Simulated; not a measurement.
Reactions of F$_{2}$GeH$_{2}$, SMILES `[F][GeH2][F]`.

Program: an electronic-structure code. Geometries: PBE0-D4/def2-TZVP. ΔE: electronic, gas phase. CBS: MP2 limit from def2 TZ/QZ plus the TZ coupled-cluster correction, frozen cores. This one scheme is used for every species, atoms too. DFT in def2-TZVPP. Open shells (•) are unrestricted, without spin–orbit coupling. Bonds to Ge are less sure, by a few kJ/mol each and by 10 to 20 or more in all where they break to atoms, as the def2 sets lack core-valence functions. Scalar relativity is left out up to krypton. Each species was taken in one conformer, which may not be the lowest.

| reaction | PBE0-D4 (kJ/mol) | CCSD/CBS(def2) (kJ/mol) | MP2/CBS(def2) (kJ/mol) | HF/CBS(def2) (kJ/mol) | CCSD(T)/CBS(def2) (kJ/mol) |
| --- | --- | --- | --- | --- | --- |
| `[F][GeH2][F]` + `BCB(C)O` → `[CH3][GeH2][F]` + `BCB(O)F` | -69 | -72 | -69 | -71 | -71 |
| `[F][GeH2][F]` + H• → `[F][GeH][F]`• + H₂ | -78 | -72 | -62 | -50 | -72 |
| `[F][GeH2][F]` + `F[C](F)F`• → `[F][GeH][F]`• + `FC(F)F` | -94 | -89 | -95 | -71 | -91 |
| `[F][GeH2][F]` + H₂S → `[F][GeH2][SH]` + H–F | 9 | 15 | 8 | 38 | 12 |
| `[F][GeH2][F]` + `OCF` → `O[CH](F)[GeH2][F]` + H–F | 100 | 103 | 101 | 137 | 100 |
| `[F][GeH2][F]` + `CC#[C][GeH3]` → `[F][GeH]([F])[GeH3]` + `C#CC` | -17 | -11 | -6 | 1 | -10 |
| `[F][GeH2][F]` + `[NH2][GeH3]` → `[F][GeH2][NH][GeH3]` + H–F | 35 | 29 | 24 | 54 | 27 |
| `[F][GeH2][F]` + `NC(N)=CO` → `[OH][GeH]([F])[F]` + `C=C(N)N` | -140 | -150 | -158 | -157 | -150 |

Largest T1 diagnostic: 0.015, for `[F][GeH][F]`•.

Wall times of runs on species here (2 to 13 atoms): PBE0-D4/def2-TZVPP single point (21 runs), 0.05 to 4.9 s each on 2 to 4 threads; PBE0-D4/def2-TZVP vibrational analysis (18 runs), 0.15 s to 2.8 min each on 2 to 4 threads, plus one NVIDIA H100 GPU for 2 of the runs. They ran on various AMD EPYC, Arm Neoverse and Intel Xeon processors (where recorded). Some hosts and some GPUs were shared, and the program was a development build.
